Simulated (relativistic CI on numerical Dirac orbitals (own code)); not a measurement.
**Ions with 78 electrons, Pt to Pa13+**

Calculated at this level of theory: Dirac-Coulomb-Breit CI, orbitals from a KLI potential per configuration, QED by a radiative potential, valence Slater integrals scaled by 0.9, P86 correlation energy added to each configuration (own radial code, finite nucleus).

Configuration list (outside the closed core [Kr] 4d10 4f14 5s2): 5p6 5d10, 5p6 5d9 6s, 5p6 5d9 5f, 5p6 5d9 6p, 5p5 5d10 5f, 5p6 5d9 6d, 5p6 5d9 7s. Double excitations out of closed p, d and f shells are left out; levels of such configurations are missing from the list, as are those of other unlisted configurations, and high levels can miss mixing partners.

Energies above each ion's lowest level, in eV. Levels are followed by their leading LS label, which can pass from one level to another where the coupling changes.

| Ion | 5p6 5d9 6s 3D_3 | 5p6 5d9 6s 3D_2 | 5p6 5d10 1S_0 | 5p6 5d9 6s 3D_1 | 5p6 5d9 6s 1D_2 |
| --- | --- | --- | --- | --- | --- |
| Pt | 0 | 0.38666 | 1.002 | 1.18 | 1.6786 |
| Au+ | 2.076 | 2.5152 | 0 | 3.5659 | 4.0788 |
| Hg2+ | 5.7914 | 6.2758 | 0 | 7.6263 | 8.1449 |
| Tl3+ | 9.9918 | 10.515 | 0 | 12.204 | 12.725 |
| Pb4+ | 14.593 | 15.151 | 0 | 17.214 | 17.738 |
| Bi5+ | 19.543 | 20.133 | 0 | 22.605 | 23.133 |
| Po6+ | 24.807 | 25.425 | 0 | 28.343 | 28.875 |
| At7+ | 30.357 | 31.002 | 0 | 34.402 | 34.939 |
| Rn8+ | 36.175 | 36.846 | 0 | 40.765 | 41.308 |
| Fr9+ | 42.239 | 42.935 | 0 | 47.412 | 47.962 |
| Ra10+ | 48.537 | 49.258 | 0 | 54.332 | 54.889 |
| Ac11+ | 55.053 | 55.799 | 0 | 61.51 | 62.075 |
| Th12+ | 61.782 | 69.517 | 0 | 68.943 | 62.551 |
| Pa13+ | 68.699 | 77.192 | 0 | 76.609 | 69.493 |

In the calculation the lowest level changes from 5p6 5d9 6s 3D_3 to 5p6 5d10 1S_0 at Au+.

Between Z = 88 and 91 the energy of 5p6 5d9 6s 3D_3 follows a local power law Z^10.4. For orientation: electrostatic splittings inside a shell grow about linearly with the screened charge, excitations that change n as its square, and fine structure as its fourth power; written in Z itself the exponents are larger, since the screened charge grows faster in proportion.

The members near neutrality are the least accurate: they can be off by several eV, miss lower levels of configurations outside the list, or start from a wrong lowest level.

Timing: 14 timed runs behind this needed 1.1 to 1.7 s of wall time each (median 1.2 s), on one thread of Intel Xeon Platinum 8259CL (Skylake/Cascade Lake). The hosts were shared with other jobs.
